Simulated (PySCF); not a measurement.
PySCF job for C3H7Si, SMILES C1C[SiH]C1, multiplicity 2, B3LYP/def2-TZVP. The structure is a stationary point at PBE0-D3(BJ)/def2-SVP. The isomer is the one that the SMILES or the coordinates give; other isomers of the formula were not compared.

```python
import numpy as np
from pyscf import gto, scf, dft, lo
from pyscf.data import radii
from pyscf.prop.polarizability import uks as pol

mol = gto.M(
    atom='''
    C     1.23798110    0.25593884   -0.00000001
    C     0.36031314   -0.16414204    1.20887958
    Si   -1.11300302   -0.04255228    0.00000001
    C     0.36031310   -0.16414204   -1.20887959
    H     1.37184039    1.34944425   -0.00000002
    H     2.24614664   -0.19590533   -0.00000002
    H     0.56019743   -1.20489771    1.50878462
    H     0.40853132    0.47523568    2.10135291
    H    -1.72504622    1.33558854    0.00000002
    H     0.40853126    0.47523567   -2.10135290
    H     0.56019739   -1.20489772   -1.50878462
    ''',
    basis='def2-TZVP',
    charge=0,
    spin=1,
    max_memory=1600,
    verbose=4,
)
mf = dft.UKS(mol, xc='b3lyp').density_fit(auxbasis='def2-universal-jkfit')
mf.grids.level = 3
mf.conv_tol = 1e-10
mf.max_cycle = 100
mf.kernel()
fine, coarse = mf.grids, dft.Grids(mol).set(level=1).build(with_non0tab=True)
for _ in range(3):  # follow internal instabilities
    mf.grids = coarse
    mo, _, stable, _ = mf.stability(return_status=True, nroots=4)
    mf.grids = fine
    if stable:
        break
    mf.kernel(mf.make_rdm1(mo, mf.mo_occ))
mf.analyze()

# [left out here: the lines that compute and print the populations, bond orders and multipoles]
```

Log of the run:

```
PySCF version 2.14.0

[INPUT] verbose = 4
[INPUT] num. atoms = 11
[INPUT] num. electrons = 39
[INPUT] charge = 0
[INPUT] spin (= nelec alpha-beta = 2S) = 1
[INPUT] symmetry False subgroup None
[INPUT] Mole.unit = angstrom
[INPUT] Symbol           X                Y                Z      unit          X                Y                Z       unit  Magmom
[INPUT]  1 C      1.237981100000   0.255938840000  -0.000000010000 AA    2.339445226388   0.483654312239  -0.000000018897 Bohr   0.0
[INPUT]  2 C      0.360313140000  -0.164142040000   1.208879580000 AA    0.680893153682  -0.310183501127   2.284451323779 Bohr   0.0
[INPUT]  3 Si    -1.113003020000  -0.042552280000   0.000000010000 AA   -2.103270883614  -0.080412155176   0.000000018897 Bohr   0.0
[INPUT]  4 C      0.360313100000  -0.164142040000  -1.208879590000 AA    0.680893078093  -0.310183501127  -2.284451342677 Bohr   0.0
[INPUT]  5 H      1.371840390000   1.349444250000  -0.000000020000 AA    2.592402623717   2.550080052869  -0.000000037795 Bohr   0.0
[INPUT]  6 H      2.246146640000  -0.195905330000  -0.000000020000 AA    4.244601985212  -0.370207420043  -0.000000037795 Bohr   0.0
[INPUT]  7 H      0.560197430000  -1.204897710000   1.508784620000 AA    1.058619718385  -2.276926680016   2.851189712756 Bohr   0.0
[INPUT]  8 H      0.408531320000   0.475235680000   2.101352910000 AA    0.772012308107   0.898065279821   3.970981490958 Bohr   0.0
[INPUT]  9 H     -1.725046220000   1.335588540000   0.000000020000 AA   -3.259864908016   2.523896555708   0.000000037795 Bohr   0.0
[INPUT] 10 H      0.408531260000   0.475235670000  -2.101352900000 AA    0.772012194723   0.898065260924  -3.970981472061 Bohr   0.0
[INPUT] 11 H      0.560197390000  -1.204897720000  -1.508784620000 AA    1.058619642796  -2.276926698913  -2.851189712756 Bohr   0.0

nuclear repulsion = 158.86727942111
number of shells = 74
number of NR pGTOs = 257
number of NR cGTOs = 172
basis = def2-TZVP
ecp = {}


[settings echo left out]
[...]
spin_pop of  6 H 2py      -0.00001
spin_pop of  6 H 2pz      -0.00000
spin_pop of  7 H 1s        0.00202
spin_pop of  7 H 2s        0.00019
spin_pop of  7 H 3s        0.00003
spin_pop of  7 H 2px       0.00005
spin_pop of  7 H 2py      -0.00000
spin_pop of  7 H 2pz      -0.00000
spin_pop of  8 H 1s        0.02486
spin_pop of  8 H 2s        0.00010
spin_pop of  8 H 3s        0.00010
spin_pop of  8 H 2px       0.00014
spin_pop of  8 H 2py      -0.00028
spin_pop of  8 H 2pz       0.00000
spin_pop of  9 H 1s        0.00202
spin_pop of  9 H 2s        0.00019
spin_pop of  9 H 3s        0.00003
spin_pop of  9 H 2px       0.00005
spin_pop of  9 H 2py      -0.00000
spin_pop of  9 H 2pz      -0.00000
spin_pop of  10 H 1s       -0.00069
spin_pop of  10 H 2s        0.00005
spin_pop of  10 H 3s        0.00002
spin_pop of  10 H 2px      -0.00001
spin_pop of  10 H 2py      -0.00001
spin_pop of  10 H 2pz      -0.00000
 ** Mulliken Spin Density (per atom)  **
spin density of  0 C =      0.01244
spin density of  1 C =      0.05957
spin density of  2 Si =      0.81795
spin density of  3 C =      0.05957
spin density of  4 H =     -0.00013
spin density of  5 H =      0.02237
spin density of  6 H =     -0.00064
spin density of  7 H =      0.00229
spin density of  8 H =      0.02492
spin density of  9 H =      0.00229
spin density of  10 H =     -0.00064
 ** Mulliken pop alpha/beta on meta-lowdin orthogonal AOs **
 ** Mulliken pop       alpha | beta **
pop of  0 C 1s        0.99994 | 0.99994
pop of  0 C 2s        0.51051 | 0.50344
pop of  0 C 3s        0.00119 | 0.00089
pop of  0 C 4s        0.00025 | 0.00021
pop of  0 C 5s        0.00002 | 0.00000
pop of  0 C 2px       0.52482 | 0.51739
pop of  0 C 2py       0.55292 | 0.55275
pop of  0 C 2pz       0.49736 | 0.50060
pop of  0 C 3px       0.00142 | 0.00120
pop of  0 C 3py       0.00104 | 0.00102
pop of  0 C 3pz       0.00105 | 0.00103
pop of  0 C 4px       0.00023 | 0.00016
pop of  0 C 4py       0.00016 | 0.00014
pop of  0 C 4pz       0.00016 | 0.00016
pop of  0 C 3dxy      0.00044 | 0.00042
pop of  0 C 3dyz      0.00016 | 0.00016
pop of  0 C 3dz^2     0.00055 | 0.00039
pop of  0 C 3dxz      0.00065 | 0.00064
pop of  0 C 3dx2-y2    0.00086 | 0.00085
pop of  0 C 4dxy      0.00019 | 0.00014
pop of  0 C 4dyz      0.00004 | 0.00004
pop of  0 C 4dz^2     0.00021 | 0.00020
pop of  0 C 4dxz      0.00007 | 0.00007
pop of  0 C 4dx2-y2    0.00022 | 0.00021
pop of  0 C 4f-3      0.00038 | 0.00037
pop of  0 C 4f-2      0.00001 | 0.00001
pop of  0 C 4f-1      0.00014 | 0.00013
pop of  0 C 4f+0      0.00000 | 0.00000
pop of  0 C 4f+1      0.00033 | 0.00030
pop of  0 C 4f+2      0.00000 | 0.00000
pop of  0 C 4f+3      0.00006 | 0.00006
pop of  1 C 1s        0.99994 | 0.99994
pop of  1 C 2s        0.53515 | 0.53278
pop of  1 C 3s        0.00094 | 0.00078
pop of  1 C 4s        0.00092 | 0.00096
pop of  1 C 5s        0.00008 | 0.00008
pop of  1 C 2px       0.59729 | 0.54472
pop of  1 C 2py       0.55923 | 0.55525
pop of  1 C 2pz       0.54142 | 0.54133
pop of  1 C 3px       0.00107 | 0.00097
pop of  1 C 3py       0.00087 | 0.00069
pop of  1 C 3pz       0.00123 | 0.00118
pop of  1 C 4px       0.00019 | 0.00019
pop of  1 C 4py       0.00014 | 0.00013
pop of  1 C 4pz       0.00015 | 0.00015
pop of  1 C 3dxy      0.00005 | 0.00005
pop of  1 C 3dyz      0.00042 | 0.00041
pop of  1 C 3dz^2     0.00068 | 0.00072
pop of  1 C 3dxz      0.00057 | 0.00054
pop of  1 C 3dx2-y2    0.00071 | 0.00074
pop of  1 C 4dxy      0.00011 | 0.00008
pop of  1 C 4dyz      0.00026 | 0.00024
pop of  1 C 4dz^2     0.00010 | 0.00009
pop of  1 C 4dxz      0.00015 | 0.00012
pop of  1 C 4dx2-y2    0.00012 | 0.00011
pop of  1 C 4f-3      0.00008 | 0.00008
pop of  1 C 4f-2      0.00005 | 0.00004
pop of  1 C 4f-1      0.00029 | 0.00028
pop of  1 C 4f+0      0.00005 | 0.00005
pop of  1 C 4f+1      0.00005 | 0.00004
pop of  1 C 4f+2      0.00047 | 0.00045
pop of  1 C 4f+3      0.00006 | 0.00006
pop of  2 Si 1s        0.99999 | 0.99999
pop of  2 Si 2s        0.99982 | 0.99981
pop of  2 Si 3s        0.69809 | 0.55941
pop of  2 Si 4s        0.00262 | 0.00114
pop of  2 Si 5s        0.00014 | 0.00014
pop of  2 Si 2px       0.99993 | 0.99991
pop of  2 Si 2py       0.99993 | 0.99991
pop of  2 Si 2pz       0.99992 | 0.99992
pop of  2 Si 3px       0.53826 | 0.18914
pop of  2 Si 3py       0.58092 | 0.25679
pop of  2 Si 3pz       0.32846 | 0.32848
pop of  2 Si 4px       0.00358 | 0.00233
pop of  2 Si 4py       0.00307 | 0.00226
pop of  2 Si 4pz       0.00283 | 0.00263
pop of  2 Si 5px       0.00037 | 0.00039
pop of  2 Si 5py       0.00025 | 0.00021
pop of  2 Si 5pz       0.00042 | 0.00046
pop of  2 Si 6px       0.00006 | 0.00004
pop of  2 Si 6py       0.00004 | 0.00003
pop of  2 Si 6pz       0.00005 | 0.00005
pop of  2 Si 3dxy      0.00393 | 0.00149
pop of  2 Si 3dyz      0.00041 | 0.00037
pop of  2 Si 3dz^2     0.00371 | 0.00294
pop of  2 Si 3dxz      0.00436 | 0.00505
pop of  2 Si 3dx2-y2    0.00230 | 0.00258
pop of  2 Si 4dxy      0.00068 | 0.00067
pop of  2 Si 4dyz      0.00015 | 0.00014
pop of  2 Si 4dz^2     0.00055 | 0.00053
pop of  2 Si 4dxz      0.00080 | 0.00085
pop of  2 Si 4dx2-y2    0.00034 | 0.00043
pop of  2 Si 4f-3      0.00013 | 0.00010
pop of  2 Si 4f-2      0.00001 | 0.00002
pop of  2 Si 4f-1      0.00006 | 0.00005
pop of  2 Si 4f+0      0.00000 | 0.00001
pop of  2 Si 4f+1      0.00018 | 0.00010
pop of  2 Si 4f+2      0.00003 | 0.00006
pop of  2 Si 4f+3      0.00039 | 0.00039
pop of  3 C 1s        0.99994 | 0.99994
pop of  3 C 2s        0.53515 | 0.53278
pop of  3 C 3s        0.00094 | 0.00078
pop of  3 C 4s        0.00092 | 0.00096
pop of  3 C 5s        0.00008 | 0.00008
pop of  3 C 2px       0.59729 | 0.54472
pop of  3 C 2py       0.55923 | 0.55525
pop of  3 C 2pz       0.54142 | 0.54133
pop of  3 C 3px       0.00107 | 0.00097
pop of  3 C 3py       0.00087 | 0.00069
pop of  3 C 3pz       0.00123 | 0.00118
pop of  3 C 4px       0.00019 | 0.00019
pop of  3 C 4py       0.00014 | 0.00013
pop of  3 C 4pz       0.00015 | 0.00015
pop of  3 C 3dxy      0.00005 | 0.00005
pop of  3 C 3dyz      0.00042 | 0.00041
pop of  3 C 3dz^2     0.00068 | 0.00072
pop of  3 C 3dxz      0.00057 | 0.00054
pop of  3 C 3dx2-y2    0.00071 | 0.00074
pop of  3 C 4dxy      0.00011 | 0.00008
pop of  3 C 4dyz      0.00026 | 0.00024
pop of  3 C 4dz^2     0.00010 | 0.00009
pop of  3 C 4dxz      0.00015 | 0.00012
pop of  3 C 4dx2-y2    0.00012 | 0.00011
pop of  3 C 4f-3      0.00008 | 0.00008
pop of  3 C 4f-2      0.00005 | 0.00004
pop of  3 C 4f-1      0.00029 | 0.00028
pop of  3 C 4f+0      0.00005 | 0.00005
pop of  3 C 4f+1      0.00005 | 0.00004
pop of  3 C 4f+2      0.00047 | 0.00045
pop of  3 C 4f+3      0.00006 | 0.00006
pop of  4 H 1s        0.44319 | 0.44343
pop of  4 H 2s        0.00194 | 0.00184
pop of  4 H 3s        0.00123 | 0.00122
pop of  4 H 2px       0.00006 | 0.00006
pop of  4 H 2py       0.00033 | 0.00034
pop of  4 H 2pz       0.00005 | 0.00005
pop of  5 H 1s        0.45446 | 0.43225
pop of  5 H 2s        0.00202 | 0.00191
pop of  5 H 3s        0.00126 | 0.00122
pop of  5 H 2px       0.00026 | 0.00027
pop of  5 H 2py       0.00011 | 0.00008
pop of  5 H 2pz       0.00007 | 0.00007
pop of  6 H 1s        0.43930 | 0.43999
pop of  6 H 2s        0.00186 | 0.00181
pop of  6 H 3s        0.00119 | 0.00117
pop of  6 H 2px       0.00009 | 0.00010
pop of  6 H 2py       0.00026 | 0.00027
pop of  6 H 2pz       0.00007 | 0.00007
pop of  7 H 1s        0.44048 | 0.43846
pop of  7 H 2s        0.00202 | 0.00183
pop of  7 H 3s        0.00123 | 0.00120
pop of  7 H 2px       0.00010 | 0.00006
pop of  7 H 2py       0.00012 | 0.00012
pop of  7 H 2pz       0.00021 | 0.00021
pop of  8 H 1s        0.55992 | 0.53506
pop of  8 H 2s        0.00128 | 0.00118
pop of  8 H 3s        0.00038 | 0.00028
pop of  8 H 2px       0.00037 | 0.00023
pop of  8 H 2py       0.00127 | 0.00155
pop of  8 H 2pz       0.00001 | 0.00001
pop of  9 H 1s        0.44048 | 0.43846
pop of  9 H 2s        0.00202 | 0.00183
pop of  9 H 3s        0.00123 | 0.00120
pop of  9 H 2px       0.00010 | 0.00006
pop of  9 H 2py       0.00012 | 0.00012
pop of  9 H 2pz       0.00021 | 0.00021
pop of  10 H 1s        0.43930 | 0.43999
pop of  10 H 2s        0.00186 | 0.00181
pop of  10 H 3s        0.00119 | 0.00117
pop of  10 H 2px       0.00009 | 0.00010
pop of  10 H 2py       0.00026 | 0.00027
pop of  10 H 2pz       0.00007 | 0.00007
In total            20.00000 | 19.00000
 [note: PySCF takes these on meta-Lowdin orbitals]
 ** Mulliken atomic charges   ( Nelec_alpha | Nelec_beta ) **
charge of  0C =     -0.17835  (     3.09539      3.08296 )
charge of  1C =     -0.42612  (     3.24285      3.18327 )
charge of  2Si =      0.46435  (     7.17680      6.35885 )
charge of  3C =     -0.42612  (     3.24285      3.18327 )
charge of  4H =      0.10625  (     0.44681      0.44694 )
charge of  5H =      0.10602  (     0.45818      0.43581 )
charge of  6H =      0.11382  (     0.44277      0.44341 )
charge of  7H =      0.11394  (     0.44417      0.44188 )
charge of  8H =     -0.10154  (     0.56323      0.53831 )
charge of  9H =      0.11394  (     0.44417      0.44188 )
charge of  10H =      0.11382  (     0.44277      0.44341 )
Dipole moment(X, Y, Z, Debye):  0.77424, -0.11888, -0.00000
Mulliken charges [-0.1512 -0.3047  0.1906 -0.3047  0.102   0.1004  0.1028  0.1088 -0.0556
  0.1088  0.1028] spin [-4.400e-03  6.200e-02  8.088e-01  6.200e-02  4.000e-04  2.990e-02
  1.000e-03  1.700e-03  3.580e-02  1.700e-03  1.000e-03]
lowdin charges [-0.2769 -0.3664  0.2799 -0.3664  0.1365  0.1257  0.1323  0.123  -0.043
  0.123   0.1323] spin [ 3.290e-02  6.420e-02  7.898e-01  6.420e-02 -1.000e-04  1.560e-02
  1.800e-03  3.500e-03  2.300e-02  3.500e-03  1.800e-03]
meta_lowdin charges [-0.1783 -0.4261  0.4643 -0.4261  0.1062  0.106   0.1138  0.1139 -0.1015
  0.1139  0.1138] spin [ 1.24e-02  5.96e-02  8.18e-01  5.96e-02 -1.00e-04  2.24e-02 -6.00e-04
  2.30e-03  2.49e-02  2.30e-03 -6.00e-04]
bond order C1-C2: Mayer 0.933, Wiberg (Lowdin) 1.201
bond order C1-Si3: Mayer 0.083, Wiberg (Lowdin) 0.397
bond order C2-Si3: Mayer 0.973, Wiberg (Lowdin) 1.162
bond order C1-C4: Mayer 0.933, Wiberg (Lowdin) 1.201
bond order C2-C4: Mayer -0.030, Wiberg (Lowdin) 0.210
bond order Si3-C4: Mayer 0.973, Wiberg (Lowdin) 1.162
bond order C1-H5: Mayer 0.968, Wiberg (Lowdin) 0.854
bond order C1-H6: Mayer 0.947, Wiberg (Lowdin) 0.863
bond order C2-H7: Mayer 0.949, Wiberg (Lowdin) 0.867
bond order C2-H8: Mayer 0.958, Wiberg (Lowdin) 0.887
bond order Si3-H9: Mayer 0.929, Wiberg (Lowdin) 0.937
bond order C4-H10: Mayer 0.958, Wiberg (Lowdin) 0.887
bond order C4-H11: Mayer 0.949, Wiberg (Lowdin) 0.867
dipole / D [ 0.7742 -0.1189 -0.    ] traceless quadrupole (Buckingham) / D A [[-1.7402 -0.1072  0.    ]
 [-0.1072  0.724  -0.    ]
 [ 0.     -0.      1.0162]]
ESP charges [-0.0064 -0.1393 -0.0338 -0.1393  0.0614  0.0068  0.0792  0.054  -0.0158
  0.054   0.0792]
Isotropic polarizability 64.1338678634
Polarizability anisotropy 15.6697032974
 [note: both in bohr^3; this anisotropy uses only the diagonal elements in the input frame and leaves out xy = -2.25, so the rotation-invariant anisotropy is somewhat larger]
```

The run converged.

Cost: around 2.9 core-minutes (rough).
